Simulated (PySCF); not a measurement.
Here is a job for PySCF.
```python
from pyscf import gto, scf

mol = gto.Mole()
mol.atom = '''
    C     0.370399   -1.391271    0.160369
    C    -1.004495   -1.070424    0.213372
    C    -1.230568    0.253898    0.051892
    S     0.313475    1.156049   -0.176609
    C     1.182588   -0.261496   -0.047527
    H     0.764030   -2.390015    0.266578
    H    -1.779845   -1.802350    0.365446
    H    -2.164057    0.787291    0.045643
    H     2.256731   -0.275940   -0.120553
'''
mol.basis = 'def2-svp'
mol.charge = 1
mol.spin = 1
mol.verbose = 4
mol.build()

mf = scf.UHF(mol)
mf.kernel()
mf.analyze()
```

Question: What is the computed <S^2> (HF/def2-SVP (PySCF))?

Answer: 0.865

Question: Predict the nuclear repulsion energy from HF/def2-SVP.

Answer: 201.6246 Eh

Question: Predict the HOMO energy from HF/def2-SVP.

Answer: -15.81 eV

Question: Give the total energy at the level HF/def2-SVP.

Answer: -550.784022 Ha

Question: Give the number of basis functions at the level HF/def2-SVP.

Answer: 94

These values belong to the state on which the SCF converged, which isn't shown to be the lowest.
